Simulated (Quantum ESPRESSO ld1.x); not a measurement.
Results of a calculation; reference values are marked as such.
Orbital eigenvalues (eV) of the uranium ion U2+, [Rn] 5f4, at several levels of relativity; Dirac values are averaged over j with weights 2j + 1. Spin-unpolarised spherical Kohn-Sham, PBEsol, point nucleus, ld1.x of Quantum ESPRESSO 7.5. A level marked "c x" has the speed of light scaled by that factor and shares open shells by 2j + 1; other Dirac levels either fill j = l - 1/2 first or share by 2j + 1.

| shell | non-rel. | scalar-rel. | Dirac, 2j+1 shares | Dirac, c x 2 | change of magnitude, last against first (%) |
|---|---|---|---|---|---|
| 4s | -1110.0 | -1404.5 | -1398.8 | -1166.8 | +5.12 |
| 4p | -982.42 | -1071.0 | -1087.1 | -1004.3 | +2.23 |
| 4d | -744.53 | -736.25 | -733.42 | -742.44 | -0.28 |
| 4f | -415.06 | -381.35 | -379.41 | -406.66 | -2.03 |
| 5s | -246.93 | -318.87 | -317.40 | -260.64 | +5.55 |
| 5p | -197.77 | -215.83 | -219.75 | -202.25 | +2.26 |
| 5d | -112.15 | -107.85 | -107.33 | -111.04 | -0.99 |
| 6s | -45.237 | -58.172 | -57.901 | -47.546 | +5.10 |
| 6p | -31.912 | -34.095 | -34.803 | -32.402 | +1.53 |
| 5f | -18.008 | -13.380 | -13.258 | -16.726 | -7.12 |
| 6d (empty) | -13.588 | -12.963 | -12.958 | -13.380 | -1.53 |
| 7s (empty) | -11.884 | -14.022 | -14.017 | -12.268 | +3.24 |

Timing: 4 timed runs behind this took 1.6 to 2.6 s of wall time each, on one thread (processor not recorded).
